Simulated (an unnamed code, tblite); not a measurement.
Forces on Au(NCMe)(OH) (C2H4AuNO) at its PBE0-D4/def2-SVP geometry. Total charge 0; singlet.

In the def2 sets Au takes a core potential; there is no spin–orbit coupling. The xTB rows come from tblite.

GFN2-xTB (tblite), largest force 1.22 eV/Å:

```xyz
9
positions Å, forces eV/Å
Au    1.138    0.463   -1.883   -0.703   -0.278    0.952
N     0.083    0.044   -0.283    0.194    0.074   -0.253
C    -0.528   -0.204    0.664   -0.027   -0.012    0.035
C    -1.295   -0.517    1.850    0.163    0.064   -0.259
H    -2.249   -0.985    1.566    0.303    0.146    0.014
H    -1.503    0.401    2.418    0.099   -0.236   -0.219
H    -0.733   -1.214    2.489   -0.113    0.210   -0.237
O     2.102    0.846   -3.522    0.456    0.165    0.160
H     2.985    1.166   -3.299   -0.372   -0.133   -0.194
```

PBE-D4/def2-TZVP (unnamed code), largest force 1.15 eV/Å:

```
Au -0.222 -0.088 0.415
N 0.601 0.237 -0.947
C -0.440 -0.178 0.679
C 0.022 0.010 -0.027
H 0.012 0.007 0.025
H -0.011 -0.025 0.011
H -0.027 0.009 0.009
O -0.320 -0.111 -0.314
H 0.385 0.138 0.150
```

PBE0-D4/def2-TZVP (unnamed code), largest force 0.89 eV/Å:

```
Au -0.098 -0.038 0.130
N -0.435 -0.184 0.698
C 0.470 0.195 -0.726
C -0.094 -0.039 0.136
H 0.247 0.121 0.058
H 0.062 -0.226 -0.156
H -0.131 0.178 -0.173
O 0.156 0.057 0.063
H -0.177 -0.064 -0.029
```

Wall times with 9 atoms in the input: PBE-D4/def2-TZVP single point in the unnamed code, 3.4 s on 2 threads; PBE0-D4/def2-TZVP single point in the unnamed code, 5.5 s on 2 threads. They ran on Arm Neoverse V1. Each time covers all that its run computed. The hosts were shared, so the times are rough. The unnamed code was a development build.
